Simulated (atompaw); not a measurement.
## Logarithmic derivatives: magnesium (Mg), PAW (atompaw)

magnesium, PAW, made with atompaw 4.2.0.5 (LDA (PW92), scalar-relativistic). Core [Ne], reference 3s1.5 3p0.5. Waves: 3s (bound): rc 2.55 bohr; 3s channel at 0.25 Ry: rc 2.05 bohr; 3p (bound): rc 2.55 bohr; 3p channel at 0.35 Ry: rc 2.55 bohr. Local part: troulliermartins scheme with l = 2 at 0 Ry, radius 1.65 bohr. Core correction: smooth core density matched at 1.65 bohr. Augmentation charge: besselshape compensation charge, radius 2.20 bohr; PAW radius 2.55 bohr; waves and projectors: custom rrkj gramschmidtortho.

The phase is arctan(r·u′/u) with u = r·R(r), unwrapped; energies in Ry, scanned from -2 to 5 Ry. A pole is an energy at which the radial function vanishes at the test radius. The pseudo phase is shifted by a multiple of π to meet the all-electron one at the reference energy, and phase errors are pseudo minus all-electron; the curves can meet again beyond the range given. Levels narrower than the energy grid can be missing from the lists of poles.

For each channel, where are the poles, and over which energies does the pseudopotential scatter like the atom?

| channel | radius (bohr) | reference energy (Ry) | poles, all-electron | poles, pseudo | unbroken range about the reference energy with phases within 0.05 rad | phase error 1 Ry above the reference energy (rad) |
| --- | --- | --- | --- | --- | --- | --- |
| s | 2.56 | -0.39 | 1.44 | 1.24, 1.77 | below 1.3 | -0.001 |
| p | 2.56 | -0.13 | 2.17 | 2.13 | below 3.3 | -0.000 |

Phases in the p channel:

```json
{"E (Ry)": "-2.00", "all-electron": "1.270", "pseudo": "1.269"}
{"E (Ry)": "-1.76", "all-electron": "1.246", "pseudo": "1.245"}
{"E (Ry)": "-1.52", "all-electron": "1.217", "pseudo": "1.216"}
{"E (Ry)": "-1.28", "all-electron": "1.180", "pseudo": "1.179"}
{"E (Ry)": "-1.04", "all-electron": "1.130", "pseudo": "1.129"}
{"E (Ry)": "-0.80", "all-electron": "1.060", "pseudo": "1.060"}
{"E (Ry)": "-0.56", "all-electron": "0.956", "pseudo": "0.956"}
{"E (Ry)": "-0.32", "all-electron": "0.787", "pseudo": "0.787"}
{"E (Ry)": "-0.08", "all-electron": "0.491", "pseudo": "0.491"}
{"E (Ry)": "0.16", "all-electron": "-0.011", "pseudo": "-0.011"}
{"E (Ry)": "0.40", "all-electron": "-0.586", "pseudo": "-0.586"}
{"E (Ry)": "0.64", "all-electron": "-0.974", "pseudo": "-0.974"}
{"E (Ry)": "0.88", "all-electron": "-1.193", "pseudo": "-1.193"}
{"E (Ry)": "1.12", "all-electron": "-1.324", "pseudo": "-1.325"}
{"E (Ry)": "1.36", "all-electron": "-1.410", "pseudo": "-1.411"}
{"E (Ry)": "1.60", "all-electron": "-1.472", "pseudo": "-1.474"}
{"E (Ry)": "1.84", "all-electron": "-1.519", "pseudo": "-1.523"}
{"E (Ry)": "2.08", "all-electron": "-1.558", "pseudo": "-1.563"}
{"E (Ry)": "2.32", "all-electron": "-1.591", "pseudo": "-1.600"}
{"E (Ry)": "2.56", "all-electron": "-1.622", "pseudo": "-1.634"}
{"E (Ry)": "2.80", "all-electron": "-1.651", "pseudo": "-1.670"}
{"E (Ry)": "3.04", "all-electron": "-1.680", "pseudo": "-1.710"}
{"E (Ry)": "3.28", "all-electron": "-1.710", "pseudo": "-1.759"}
{"E (Ry)": "3.52", "all-electron": "-1.744", "pseudo": "-1.829"}
{"E (Ry)": "3.76", "all-electron": "-1.783", "pseudo": "-1.944"}
{"E (Ry)": "4.00", "all-electron": "-1.832", "pseudo": "-2.194"}
{"E (Ry)": "4.24", "all-electron": "-1.896", "pseudo": "-2.929"}
{"E (Ry)": "4.48", "all-electron": "-1.988", "pseudo": "-3.962"}
{"E (Ry)": "4.72", "all-electron": "-2.131", "pseudo": "-4.345"}
{"E (Ry)": "4.96", "all-electron": "-2.383", "pseudo": "-4.497"}
```

Run time: the atompaw run behind this took 3.1 s (wall time) on one thread (processor not recorded).
